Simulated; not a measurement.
Polarisability of the lawrencium ion Lr3+, [Rn] 5f14, at imaginary frequency. Calculated with a radial shooting solver on a logarithmic mesh with Libxc functionals: scalar-relativistic Kohn-Sham, LDA (Slater exchange, Perdew-Wang correlation), spin-unpolarised, spherical densities, finite nucleus; Fermi nuclear charge, rms radius 5.95 fm (estimated from 0.836 A^(1/3) + 0.57 fm). Response by self-consistent Sternheimer equations with the Hartree and adiabatic LDA kernel, the relativistic mass of each level held fixed and spin-orbit coupling left out.

w (hartree)  alpha1(iw) (bohr^3)  alpha2(iw) (bohr^5)
0.00266                    5.957                11.47
0.0143                     5.956                11.47
0.0360                     5.950                11.46
0.0697                     5.932                11.45
0.118                      5.887                11.40
0.186                      5.791                11.31
0.280                      5.608                11.13
0.413                      5.293                10.77
0.605                      4.804                10.13
0.892                      4.109                9.061
1.35                       3.208                7.431
2.12                       2.189                5.272
3.59                       1.233                2.970
6.94                      0.5088                1.172
17.5                      0.1177               0.2462

Static values: alpha1 = 5.957 bohr^3 (0.8828 angstrom^3; uncoupled 13.12), alpha2 = 11.47 bohr^5, alpha3 = 86.91 bohr^7. C6 = 40.83, C8 = 441.9, triple-dipole C9 = 166.0 atomic units. One-pole (London) frequency 4 C6 / (3 alpha1^2) = 1.534 hartree, against 1.391 for minus the highest occupied eigenvalue.

Cost: the run behind this took 1.1 s (wall time) on one thread (processor not recorded).
